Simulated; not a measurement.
```yaml
crystal:
  periodic: [false, false, false]
  atoms:
    - {symbol: C, position_ang: [-0.722476, -0.259995, 1.270051]}
    - {symbol: C, position_ang: [0.308873, 0.168062, 0.231931]}
    - {symbol: C, position_ang: [0.986053, -1.016841, -0.447053]}
    - {symbol: Ga, position_ang: [-0.465465, 1.404461, -1.080645]}
    - {symbol: F, position_ang: [0.077803, 1.573795, -2.736834]}
    - {symbol: F, position_ang: [-1.789284, 2.503655, -0.754639]}
    - {symbol: H, position_ang: [-0.245285, -0.872924, 2.042091]}
    - {symbol: H, position_ang: [-1.516324, -0.864760, 0.823566]}
    - {symbol: H, position_ang: [-1.194419, 0.591978, 1.763221]}
    - {symbol: H, position_ang: [1.077307, 0.770820, 0.732000]}
    - {symbol: H, position_ang: [0.262428, -1.651132, -0.965899]}
    - {symbol: H, position_ang: [1.486278, -1.641783, 0.300395]}
    - {symbol: H, position_ang: [1.734512, -0.705356, -1.178174]}
basis:
  gaussian: {orbitals: cc-pVTZ}
total_charge: 3
magnetization: {spin_polarized: true, initial_magnetization: 1}
hamiltonian: {xc: {name: revPBE0}}
scf: {lower_state_search: off}
output: {forces: true}
```

```sh
$ dft run in.yaml --threads 4 --pin off --events-out ev --progress --plain --max-ram 11315MiB
```

It prints (some lines left out):

```
Functional definition: revPBE0
1631 factors; their error is unknown
mean field evaluation 1: about -60949.8842 eV, gradient 1.0e2 eV
mean field evaluation 2: about -60573.4101 eV, gradient 2.5e2 eV
mean field evaluation 4: about -60934.9542 eV, gradient 8.5e1 eV
mean field evaluation 8: about -60983.3246 eV, gradient 1.6e1 eV
mean field evaluation 16: about -60984.7229 eV, gradient 3.0e-1 eV
mean field evaluation 32: about -60985.0472 eV, gradient 3.3e-2 eV
mean field -60985.04732219 eV, -2241.1591519406 hartree, gradient 2.9e-6 eV, S^2 1.181950; 0 other end points of the search recorded, 0 dependent functions left out
reference -60985.04736359 eV, -2241.1591534622 hartree; 36, 35 occupied and 255, 256 virtual orbitals, 1631 factors
Total energy: -60985.04736359 eV, -2241.1591534622 hartree
Atom 0 at    -0.722476    -0.259995     1.270051 Å, force    -1.038133     4.232719    -3.731385 eV/Å
Atom 1 at     0.308873     0.168062     0.231931 Å, force     1.538638    -7.052826     4.180374 eV/Å
Atom 2 at     0.986053    -1.016841    -0.447053 Å, force    -2.847124     4.330127    -2.909480 eV/Å
Atom 3 at    -0.465465     1.404461    -1.080645 Å, force    -0.435954     1.520332    -1.042085 eV/Å
Atom 4 at     0.077803     1.573795    -2.736834 Å, force     0.088123     0.154292    -0.641370 eV/Å
Atom 5 at    -1.789284     2.503655    -0.754639 Å, force    -0.435596     0.384147    -0.022722 eV/Å
Atom 6 at    -0.245285    -0.872924     2.042091 Å, force     0.519455    -1.488875     1.568179 eV/Å
Atom 7 at    -1.516324    -0.864760     0.823566 Å, force    -0.351751    -1.706656     0.223418 eV/Å
Atom 8 at    -1.194419     0.591978     1.763221 Å, force     0.327769     0.248193     0.890664 eV/Å
Atom 9 at     1.077307     0.770820     0.732000 Å, force     0.562814     2.268078    -0.268421 eV/Å
Atom 10 at     0.262428    -1.651132    -0.965899 Å, force    -0.255940    -1.334891     0.283504 eV/Å
Atom 11 at     1.486278    -1.641783     0.300395 Å, force     1.132902    -1.427762     1.328598 eV/Å
Atom 12 at     1.734512    -0.705356    -1.178174 Å, force     1.194798    -0.126876     0.140727 eV/Å
Dipole moment:     0.784938    -1.803933     1.558089 e Å
Checks for a lower state left out: stability, starts, cluster_reference, orbital_swaps, neighbouring_geometries, increment
```

(1) Something in this input is off. What?

## Answers

(1) The charge is far from anything that the molecule holds. The run converged. The result belongs to that input, not to the molecule as meant.
